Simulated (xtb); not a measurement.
C₅H₁₆N₃Si (SMILES C[N][SiH](N(C)C)N(C)C), doublet, from a rough starting geometry; GFN2-xTB (xtb 6.7.1).

Input for xtb:
```
$ xtb mol.xyz --gfn 2 --uhf 1 --opt vtight --json

# file mol.xyz
25

C     -0.71067733     2.91503220    -0.23804980
N     -0.86773373     1.50164452    -0.42013735
Si    -0.46444738     0.24558792     0.49777555
N     -1.06153979    -1.12840160    -0.18514155
C     -2.31357536    -1.07125102    -0.92773672
C     -0.79607531    -2.48059286     0.38204569
N      1.32451306     0.01676788     0.44681945
C      1.99568786    -0.57523722    -0.80271572
C      2.20749669     0.87383333     1.11261919
H     -0.83568935     3.27877982     0.76300672
H     -1.48534010     3.44880056    -0.83029216
H      0.22601214     3.17992716    -0.62626597
H     -0.59078615     0.21307035     2.03247396
H     -3.18998285    -1.22742211    -0.34212407
H     -2.32474588    -1.82113712    -1.72800069
H     -2.35050142    -0.13997095    -1.30876344
H     -1.60497615    -2.79938111     1.04363025
H      0.07964521    -2.46238797     0.84076206
H     -0.70917618    -3.23286238    -0.50937000
H      2.76146036    -1.23385693    -0.41647503
H      1.17293974    -1.18393615    -1.26694634
H      2.38601346     0.13336293    -1.38599659
H      1.73246928     1.29660031     1.89773762
H      2.49005182     1.79348763     0.46198169
H      3.15700723     0.44561783     1.36191737
```

The log (banner, timings and long lists left out):

```
   ID    Z sym.   atoms
    1    6 C      1, 5, 6, 8, 9
    2    7 N      2, 4, 7
    3   14 Si     3
    4    1 H      10-25

           -------------------------------------------------
          |                Calculation Setup                |
           -------------------------------------------------

           -------------------------------------------------
          |                 G F N 2 - x T B                 |
           -------------------------------------------------

          ...................................................
          :                      SETUP                      :
          :.................................................:
          :  # basis functions                  58          :
          :  # atomic orbitals                  57          :
          :  # shells                           35          :
          :  # electrons                        55          :
          :  max. iterations                   250          :
          :  Hamiltonian                  GFN2-xTB          :
          :  restarted?                      false          :
          :  GBSA solvation                  false          :
          :  PC potential                    false          :
          :  electronic temp.          300.0000000     K    :
          :  accuracy                    1.0000000          :
          :  -> integral cutoff          0.2500000E+02      :
          :  -> integral neglect         0.1000000E-07      :
          :  -> SCF convergence          0.1000000E-05 Eh   :
          :  -> wf. convergence          0.1000000E-03 e    :
          :  Broyden damping             0.4000000          :
          :  net charge                          0          :
          :  unpaired electrons                  1          :
          ...................................................

 iter      E             dE          RMSdq      gap      omega  full diag
   1    -29.6929175 -0.296929E+02  0.510E+00    5.84       0.0  T
   2    -29.7260233 -0.331058E-01  0.417E+00    5.74       1.0  T
   3    -29.5968868  0.129136E+00  0.316E+00    5.48       1.0  T
   4    -29.6994144 -0.102528E+00  0.212E+00    5.55       1.0  T
   5    -29.7354895 -0.360752E-01  0.869E-01    5.97       1.0  T
   6    -29.7440380 -0.854846E-02  0.791E-01    5.75       1.0  T
   7    -29.7474694 -0.343141E-02  0.486E-01    5.87       1.0  T
   8    -29.7402672  0.720216E-02  0.548E-01    5.98       1.0  T
   9    -29.7496238 -0.935655E-02  0.115E-01    5.98       1.0  T
  10    -29.7498619 -0.238131E-03  0.631E-02    5.96       1.0  T
  11    -29.7498834 -0.215445E-04  0.394E-02    5.97       1.0  T
  12    -29.7498753  0.815974E-05  0.316E-02    5.97       1.0  T
  13    -29.7498907 -0.154266E-04  0.202E-02    5.97       1.0  T
  14    -29.7499012 -0.104659E-04  0.798E-03    5.97       2.5  T
  15    -29.7499027 -0.150113E-05  0.302E-03    5.97       6.6  T
  16    -29.7499028 -0.131210E-06  0.208E-03    5.97       9.6  T
  17    -29.7499029 -0.640700E-07  0.721E-04    5.97      27.8  T
  18    -29.7499029 -0.108444E-07  0.333E-04    5.97      60.1  T

   *** convergence criteria satisfied after 18 iterations ***

         :::::::::::::::::::::::::::::::::::::::::::::::::::::
         ::                     SUMMARY                     ::
         :::::::::::::::::::::::::::::::::::::::::::::::::::::
         :: total energy             -29.301849891233 Eh    ::
         :: gradient norm              0.280863090451 Eh/a0 ::
         :: HOMO-LUMO gap              5.967304362354 eV    ::
         ::.................................................::
         :: SCC energy               -29.749709468700 Eh    ::
         :: -> isotropic ES            0.038482341176 Eh    ::
         :: -> anisotropic ES          0.010691728393 Eh    ::
         :: -> anisotropic XC          0.007211473038 Eh    ::
         :: -> dispersion             -0.019635915929 Eh    ::
         :: repulsion energy           0.447859577467 Eh    ::
         :: add. restraining           0.000000000000 Eh    ::
         :: total charge              -0.000000000000 e     ::
         :::::::::::::::::::::::::::::::::::::::::::::::::::::

      -----------------------------------------------------------
     |                   =====================                   |
     |                        A N C O P T                        |
     |                   =====================                   |
     |               Approximate Normal Coordinate               |
     |                Rational Function Optimizer                |
      -----------------------------------------------------------
      -----------------------------------------------------------
     |                   =====================                   |
     |                        A N C O P T                        |
     |                   =====================                   |
     |               Approximate Normal Coordinate               |
     |                Rational Function Optimizer                |
      -----------------------------------------------------------

          ...................................................
          :                      SETUP                      :
          :.................................................:
          :   optimization level         verytight          :
          :   max. optcycles                   500          :
          :   ANC micro-cycles                  20          :
          :   degrees of freedom                69          :
          :.................................................:
          :   RF solver                   davidson          :
          :   write xtbopt.log                true          :
          :   linear?                        false          :
          :   energy convergence         0.1000000E-06 Eh   :
          :   grad. convergence          0.2000000E-03 Eh/α :
          :   maxmium RF displ.          1.0000000          :
[...]
 * total energy  :   -29.3521281 Eh     change       -0.3933937E-05 Eh
 * total energy  :   -29.3521321 Eh     change       -0.3986388E-05 Eh
 * total energy  :   -29.3521361 Eh     change       -0.4062061E-05 Eh
 * total energy  :   -29.3521393 Eh     change       -0.3177814E-05 Eh
 * total energy  :   -29.3521409 Eh     change       -0.1597342E-05 Eh
 * total energy  :   -29.3521418 Eh     change       -0.9474371E-06 Eh
 * total energy  :   -29.3521423 Eh     change       -0.4796240E-06 Eh
 * total energy  :   -29.3521426 Eh     change       -0.2908164E-06 Eh
 * total energy  :   -29.3521426 Eh     change       -0.1345053E-07 Eh
 * total energy  :   -29.3521428 Eh     change       -0.1854398E-06 Eh
 * total energy  :   -29.3521430 Eh     change       -0.1772244E-06 Eh
 * total energy  :   -29.3521430 Eh     change       -0.8505836E-09 Eh
   *** GEOMETRY OPTIMIZATION CONVERGED AFTER 34 ITERATIONS ***
         :: total energy             -29.352142985229 Eh    ::
[...]
        25        2.0000           -0.3721598             -10.1270
        26        1.9993           -0.3452328              -9.3943
        27        1.9684           -0.3416251              -9.2961
        28        1.0324           -0.3351460              -9.1198 (HOMO)
        29                         -0.1202989              -3.2735 (LUMO)
        30                         -0.1093943              -2.9768
        31                         -0.0691112              -1.8806
        32                          0.0175277               0.4770
        33                          0.0374445               1.0189
        34                          0.0731345               1.9901
        35                          0.1025399               2.7903
        36                          0.1322934               3.5999
        37                          0.1441772               3.9233
        38                          0.1560558               4.2465
        39                          0.1635504               4.4504
       ...                                ...                  ...
        57                          0.7978713              21.7112
      -------------------------------------------------------------
                  HL-Gap            0.2148471 Eh            5.8463 eV
             Fermi-level           -0.2830484 Eh           -7.7021 eV

     #   Z          covCN         q      C6AA      α(0)
     1   6 C        3.715    -0.014    20.952     6.540
     2   7 N        1.730    -0.326    29.228     7.999
     3  14 Si       3.599     0.511    97.826    18.998
     4   7 N        2.637    -0.247    26.445     7.638
     5   6 C        3.750    -0.034    21.246     6.574
     6   6 C        3.750    -0.026    21.106     6.552
     7   7 N        2.635    -0.227    25.978     7.570
     8   6 C        3.733    -0.032    21.238     6.578
     9   6 C        3.752    -0.025    21.084     6.548
    10   1 H        0.924     0.023     2.692     2.566
    11   1 H        0.924     0.049     2.335     2.389
    12   1 H        0.923     0.040     2.449     2.447
    13   1 H        0.914    -0.089     5.185     3.562
    14   1 H        0.923     0.015     2.808     2.621
    15   1 H        0.924     0.030     2.585     2.515
    16   1 H        0.925     0.057     2.233     2.337
    17   1 H        0.923     0.018     2.757     2.597
    18   1 H        0.925     0.036     2.502     2.474
    19   1 H        0.924     0.027     2.627     2.535
    20   1 H        0.924     0.035     2.517     2.481
    21   1 H        0.925     0.055     2.255     2.348
    22   1 H        0.924     0.032     2.556     2.500
    23   1 H        0.925     0.031     2.568     2.506
    24   1 H        0.923     0.021     2.712     2.575
    25   1 H        0.924     0.039     2.456     2.451

 Mol. C6AA /au·bohr⁶  :       5517.568053
 Mol. C8AA /au·bohr⁸  :     136088.201024
 Mol. α(0) /au        :        115.898188

Wiberg/Mayer (AO) data.
largest (>0.10) Wiberg bond orders for each atom

 ---------------------------------------------------------------------------
     #   Z sym  total        # sym  WBO       # sym  WBO       # sym  WBO
 ---------------------------------------------------------------------------
     1   6 C    3.988 --     2 N    1.114    10 H    0.967    11 H    0.967
                            12 H    0.932
     2   7 N    2.977 --     3 Si   1.430     1 C    1.114     7 N    0.168
     3  14 Si   4.030 --     2 N    1.430     4 N    0.940     7 N    0.857
                            13 H    0.855
     4   7 N    3.315 --     6 C    1.053     5 C    1.053     3 Si   0.940
     5   6 C    3.983 --     4 N    1.053    16 H    0.983    15 H    0.977
                            14 H    0.971
     6   6 C    3.986 --     4 N    1.053    18 H    0.991    19 H    0.974
                            17 H    0.973
     7   7 N    3.329 --     9 C    1.065     8 C    1.050     3 Si   0.857
                             2 N    0.168
     8   6 C    3.983 --     7 N    1.050    21 H    0.985    22 H    0.970
                            20 H    0.966
     9   6 C    3.987 --     7 N    1.065    23 H    0.993    25 H    0.969
                            24 H    0.963
    10   1 H    0.997 --     1 C    0.967
    11   1 H    0.995 --     1 C    0.967
    12   1 H    0.991 --     1 C    0.932
    13   1 H    0.992 --     3 Si   0.855
    14   1 H    0.996 --     5 C    0.971
    15   1 H    0.998 --     5 C    0.977
    16   1 H    0.997 --     5 C    0.983
    17   1 H    0.996 --     6 C    0.973
    18   1 H    0.999 --     6 C    0.991
    19   1 H    0.997 --     6 C    0.974
    20   1 H    0.996 --     8 C    0.966
    21   1 H    0.997 --     8 C    0.985
    22   1 H    0.997 --     8 C    0.970
    23   1 H    0.999 --     9 C    0.993
    24   1 H    0.997 --     9 C    0.963
    25   1 H    0.996 --     9 C    0.969
 ---------------------------------------------------------------------------

Topologies differ in total number of bonds
Writing topology from bond orders to xtbtopo.mol

molecular dipole:
                 x           y           z       tot (Debye)
 q only:        0.345       0.024       0.142
   full:        0.665      -0.165       0.310       1.913
molecular quadrupole (traceless):
                xx          xy          yy          xz          yz          zz
 q only:        0.274       0.560       1.404      -0.018       1.168      -1.678
  q+dip:        0.136       2.148       1.441      -1.020       0.652      -1.577
   full:        1.817       3.365       2.724      -0.789       2.153      -4.541

optimized geometry written to: xtbopt.xyz

           -------------------------------------------------
          | TOTAL ENERGY              -29.352142985229 Eh   |
          | GRADIENT NORM               0.000155108865 Eh/α |
          | HOMO-LUMO GAP               5.846286332049 eV   |
           -------------------------------------------------
```
